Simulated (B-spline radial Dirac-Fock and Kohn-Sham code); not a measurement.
X-ray form factors of neutral atoms, Ir to Th

Model: relativistic Hartree-Fock (Dirac-Fock) wave functions, averaged over the configuration. Program: a radial atomic solver. f₀ is given at the stated s = sin θ/λ in Å⁻¹. J(0) is the peak of the Compton profile.

```
 Z  element  f₀(0.05)  f₀(0.9)  f₀(1.4)  f₀(1.6)  f₀(1.8)  J(0) (a.u.)
77       Ir    75.831   30.124   19.539   17.286   15.677        10.97
78       Pt    76.914   30.766   19.901   17.544   15.875        10.06
79       Au    77.935   31.385   20.285   17.819   16.080        10.02
80       Hg    78.897   31.978   20.689   18.113   16.297        10.81
81       Tl    79.761   32.560   21.109   18.423   16.523        11.15
82       Pb    80.701   33.126   21.543   18.750   16.762        11.36
83       Bi    81.669   33.678   21.989   19.093   17.014        11.52
84       Po    82.653   34.218   22.445   19.452   17.280        11.65
85       At    83.647   34.749   22.909   19.825   17.560        11.76
86       Rn    84.647   35.275   23.376   20.212   17.856        11.85
87       Fr    85.286   35.803   23.844   20.608   18.165        13.77
88       Ra    86.103   36.334   24.311   21.014   18.488        14.93
89       Ac    87.072   36.862   24.778   21.427   18.823        14.68
90       Th    88.077   37.390   25.243   21.845   19.169        14.49
```

Values without a named source are computed, but for edge energies of neutral atoms, which are taken from tables.
